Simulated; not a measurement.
Correlation energies from several functionals, in hartree. Species: Ga2+ [Ar] 3d10 4s1; Ti11+ [Ne] 3s1; Mg [Ne] 3s2; Al3+ [Ne]; Er50+ [Ar]. All-electron calculation, non-relativistic Kohn-Sham, exchange-only PBE, spin-polarised, spherical densities, point nucleus. Program: a radial shooting solver on a logarithmic mesh with Libxc functionals. Every spin shell is full or empty, so the densities are truly spherical. Functionals are evaluated on that one density, not self-consistently.

functional     Ga2+     Ti11+        Mg      Al3+     Er50+
PW92        -2.6608   -1.0823  -0.88652  -0.84846   -2.2989
Wigner      -1.5306  -0.56305  -0.60409  -0.53204   -1.0017
Chachiyo    -2.6211   -1.0684  -0.86940  -0.83338   -2.2847
PBEsol      -1.6046  -0.51738  -0.48189  -0.45037   -1.0559
P86         -1.5889  -0.53215  -0.46200  -0.43090   -1.3789
TPSS        -1.4035  -0.43528  -0.41205  -0.38546  -0.90218
SCAN        -1.4119  -0.43478  -0.41010  -0.37203  -0.90233
r2SCAN      -1.4203  -0.43947  -0.41321  -0.37532  -0.91051

Cost: 5 timed runs behind this needed 0.11 to 0.19 s of wall time each (median 0.12 s), on one thread (processor not recorded).
